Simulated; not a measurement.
Reactions of CH$_{7}$AlO$_{2}$Si, SMILES `[CH3][Al]([OH])[SiH2]O`.

Isolated molecules relaxed with PBE0-D4/def2-TZVP; ΔE leaves out vibrations. CCSD(T)/CBS adds triple-zeta CCSD(T) − MP2 to the extrapolated MP2 energy (def2 sets, frozen cores). This one scheme is used for every species. DFT in def2-TZVPP. Each species was taken in one conformer, which may not be the lowest.

| reaction | ωB97M-V (kcal/mol) |
| --- | --- |
| `[CH3][Al]([OH])[SiH2]O` + CH₄ → `C[SiH2][Al]([CH3])[OH]` + H₂O | 19.7 |
| `[CH3][Al]([OH])[SiH2]O` + H₂ → `[OH][AlH][SiH2]O` + CH₄ | -4.9 |
| `[CH3][Al]([OH])[SiH2]O` + H₂O → `O[SiH2][Al]([OH])[OH]` + CH₄ | -36.0 |
| `[CH3][Al]([OH])[SiH2]O` + `NBO` → `OBN[SiH2]O` + `[CH3][AlH][OH]` | -17.6 |
| `[CH3][Al]([OH])[SiH2]O` + H–F → `[CH3][Al]([OH])[F]` + silanol | -50.5 |
| `[CH3][Al]([OH])[SiH2]O` + `C=N` → `C=NC` + `[OH][AlH][SiH2]O` | 14.9 |
| `[CH3][Al]([OH])[SiH2]O` + H₂ → `[CH3][Al]([OH])[SiH3]` + H₂O | 11.2 |
| `[CH3][Al]([OH])[SiH2]O` + `N[SiH](O)F` → `O[SiH2]N[SiH](O)F` + `[CH3][AlH][OH]` | -22.3 |
| `[CH3][Al]([OH])[SiH2]O` + H₂S → `[CH3][Al]([OH])[SH]` + silanol | -32.0 |
| `[CH3][Al]([OH])[SiH2]O` + `N[SiH3]` → `O[SiH2]N[SiH3]` + `[CH3][AlH][OH]` | -22.9 |

Question: Give the CCSD(T)/CBS values in the same order. (Estimate.)

Answer: The calculation gave: 19.0, -4.8, -35.5, -16.5, -48.7, 14.9, 10.8, -20.9, -31.3, -21.7 kcal/mol.

Largest T1 diagnostic: 0.013, for `[OH][AlH][SiH2]O`.

Wall times of runs on species here (2 to 14 atoms): PBE0-D4/def2-TZVPP single point (22 runs), 0.05 to 14 s each on 2 to 4 threads, plus one NVIDIA H100 GPU for one of the runs; PBE0-D4/def2-TZVP vibrational analysis (18 runs), 0.15 s to 4.7 min each on 2 to 4 threads. They ran on various AMD EPYC, Arm Neoverse and Intel Xeon processors (where recorded). Some hosts and some GPUs were shared, and the program was a development build.
